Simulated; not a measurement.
Species: Th53+. Configuration: [Kr] 4d1.

All-electron calculation, Dirac Kohn-Sham, relativistic LDA (MacDonald-Vosko exchange, VWN5 correlation), spin-unpolarised, spherical densities, finite nucleus; open shells fill j = l - 1/2 first; Fermi nuclear charge, rms radius 5.7848 fm. Program: a radial shooting solver on a logarithmic mesh with Libxc functionals.

Energy parts (eV):
part                       energy
total                  -662170.53
kinetic                 808427.81
electron-nucleus      -1588754.18
Hartree                 125454.01
exchange-correlation     -7298.17

Orbitals (lengths in bohr, moments of r in powers of bohr; r(max) is where P^2 peaks):
| orbital | occ. | eigenvalue (eV) | <r> | <r^2> | r(max) |
|---|---|---|---|---|---|
| 1s1/2 | 2 | -111669.2 | 0.01418 | 0.0002815 | 0.008504 |
| 2s1/2 | 2 | -23025.09 | 0.05870 | 0.004150 | 0.05045 |
| 2p1/2 | 2 | -22321.95 | 0.04765 | 0.002870 | 0.03619 |
| 2p3/2 | 4 | -18937.75 | 0.05751 | 0.004029 | 0.04482 |
| 3s1/2 | 2 | -7795.213 | 0.1508 | 0.02614 | 0.1412 |
| 3p1/2 | 2 | -7480.801 | 0.1415 | 0.02344 | 0.1307 |
| 3p3/2 | 4 | -6679.274 | 0.1584 | 0.02911 | 0.1474 |
| 3d3/2 | 4 | -6184.916 | 0.1364 | 0.02172 | 0.1132 |
| 3d5/2 | 6 | -6017.411 | 0.1414 | 0.02321 | 0.1176 |
| 4s1/2 | 2 | -3673.325 | 0.3027 | 0.1033 | 0.2994 |
| 4p1/2 | 2 | -3533.555 | 0.2975 | 0.1006 | 0.2934 |
| 4p3/2 | 4 | -3266.271 | 0.3221 | 0.1177 | 0.3198 |
| 4d3/2 | 1 | -3051.391 | 0.3081 | 0.1088 | 0.3016 |
| 4d5/2 | 0 | -2995.442 | 0.3148 | 0.1135 | 0.3087 |

The highest occupied level is 4d3/2 at -3051.4 eV. The density falls to 0.001 e/bohr^3 at r = 0.84 bohr. For comparison, the ionisation energy in NIST's Atomic Spectra Database is 3086 eV (theoretical). In exact Kohn-Sham theory the highest level is minus the ionisation energy, but local and semilocal functionals leave it too shallow, through self-interaction and a potential that decays too fast; potentials with the right tail come closer. The electron density at the nucleus is 5.131e+06 e/bohr^3. Summed over all electrons, <r^2> = 1.460 bohr^2, which gives a Langevin (diamagnetic) susceptibility term of -1.16 x 10^-6 cm^3/mol.

Beside tabulated values, note that spin-unpolarised runs miss the spin-polarisation part of the exchange energy of open shells.

Run time: the run behind this took 0.1 s of wall time on one thread (processor not recorded).
